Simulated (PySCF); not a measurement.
# Finite-field polarisability of Ga+ (gallium, charge +1)

[Ar] 3d10 4s2, closed-shell 1S. Calculation: PySCF 2.14, in def2-TZVPPD (7s5p5d1f, 54 functions); the non-relativistic Hamiltonian (point nucleus). Frozen: [Ar] 3d10. Energy changes in a uniform field (μhartree):

```
axis  F (au)        HF       MP2      CCSD   CCSD(T)
   x   0.003   -99.844   -96.070   -93.670   -93.670
   x   0.006  -399.507  -384.410  -374.808  -374.808
```

Task: Derive α along x at CCSD(T) from the two fields.

Result: With ΔE = −αF²/2 − γF⁴/24, α = −(16 ΔE(F) − ΔE(2F))/(6F²) = 20.81 bohr³.

Task: And the mean polarisability at each level?

Result: HF 22.19, MP2 21.35, CCSD 20.81, CCSD(T) 20.81 bohr³.
